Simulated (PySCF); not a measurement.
A species of formula C9H7N has this rotational fingerprint, computed with PBE0/pcSseg-1 in PySCF (dipole) on a GFN2-xTB geometry, gas phase:

```
Rotational constants : A = 5178, B = 616.6, C = 551.0 MHz
Dipole components    : |μa| = 5.33 D, |μb| = 0.57 D, |μc| = 0.00 D
Inertial defect      : 0.00 u·Å²
κ                    : -0.97
```

Question: Which candidate fits, each taken in the one conformer that was computed?
A. `[N:1]#[C:2]/[CH:3]=[CH:4]/[c:5]1[cH:6][cH:7][cH:8][cH:9][cH:10]1` with C3–C4–C5–C6 0° (phenylvinylnitrile)
B. `[CH2:1]=[CH:2][c:3]1[cH:4][cH:5][cH:6][cH:7][c:8]1[C:9]#[N:10]` with C1–C2–C3–C4 15°
C. `N#CC#CC1=CCC=CC1`
D. `N#Cc1ccc2c(c1)CC2`
E. quinoline, `c1ccc2ncccc2c1`

Answer: A. It is N#C/C=C/c1ccccc1, a near-prolate asymmetric top, point group Cs. The candidates at the same level (rigid rotor, commonest isotopes):

| SMILES | A (MHz) | B (MHz) | C (MHz) | μa (D) | μb (D) | μc (D) | Δ (u·Å²) | point group | rotor |
| --- | --- | --- | --- | --- | --- | --- | --- | --- | --- |
| N#Cc1ccc2c(c1)CC2 | 3895 | 903.7 | 740.4 | 5.34 | 0.68 | 0.00 | -6.35 | Cs | asymmetric top |
| C=Cc1ccccc1C#N | 1669 | 1490 | 789.1 | 3.52 | 2.77 | 0.02 | -1.42 | C1 | asymmetric top |
| N#CC#CC1=CCC=CC1 | 4992 | 562.7 | 508.8 | 5.93 | 0.36 | 0.00 | -6.20 | Cs | near-prolate asymmetric top |
| N#C/C=C/c1ccccc1 | 5178 | 616.6 | 551.0 | 5.33 | 0.57 | 0.00 | 0.00 | Cs | near-prolate asymmetric top |
| c1ccc2ncccc2c1 | 3197 | 1287 | 917.6 | 0.20 | 2.06 | 0.00 | 0.00 | Cs | asymmetric top |

`C=Cc1ccccc1C#N` has B 142 % too high; `N#Cc1ccc2c(c1)CC2` has B 47 % too high; `N#CC#CC1=CCC=CC1` has B 9 % too low; `c1ccc2ncccc2c1` has B 109 % too high. In the right answer the mirror of this Cs structure is the ab plane, so μc vanishes by symmetry. No structure here is proved a minimum.

Cost: 5 timed runs behind this (PBE0/pcSseg-1 NMR shielding; inputs of 17 atoms) needed 28 to 78 s of wall time each (median 35 s), on one thread of Arm Neoverse N1 (where recorded). Some hosts were shared, so the times are rough.
